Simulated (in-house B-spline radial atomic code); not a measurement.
**The astatine ion At¹³⁺: [Xe] 4f14 (5d3/2)4**

Level of theory: Dirac-Hartree-Fock, average of the jj configuration, Fermi nucleus of rms radius 5.53912 fm; calculated with an all-electron radial atomic-structure program (B-spline basis).

Effective charges: Z_r = [3n² - l(l+1)]/(2<r>) from the radius, Z_e = n√(-2ε) from the energy, and Slater's rules. Values are occupation-weighted means over j. An effective charge above Z reflects the relativistic contraction of the inner shells.

```tsv
shell	electrons	ε (eV)	<r> (bohr)	Z_r	Z_e	Slater
1s	2	-96625	0.01529	98.11	84.27	84.70
2s	2	-17869	0.06356	94.40	72.48	80.85
2p	6	-15427	0.0582	85.91	67.35	80.85
3s	2	-4613.9	0.165	81.81	55.25	73.75
3p	6	-3899.9	0.167	74.83	50.79	73.75
3d	10	-3115.9	0.1529	68.68	45.40	63.85
4s	2	-1306	0.3625	66.20	39.19	57.25
4p	6	-1065.1	0.385	59.74	35.39	57.25
4d	10	-769.5	0.4043	51.94	30.08	45.85
4f	14	-456.14	0.4125	43.64	23.16	34.45
5s	2	-432.89	0.7726	48.54	28.20	27.35
5p	6	-354.15	0.8498	42.95	25.51	27.35
5d	4	-264.16	0.9667	35.69	22.03	15.95
```

The least bound orbital is 5d3/2 at -264.2 eV, and it is also the most diffuse (<r> = 0.9667 bohr).

For the 1s electron the small component carries 10.6 % of the norm, the zero-frequency Breit interaction raises the level by 388.4 eV, self-energy by 255.9 eV, and vacuum polarisation lowers it by 57.18 eV.

Cost: the run behind this took 1.3 s (wall time) on one thread (processor not recorded).
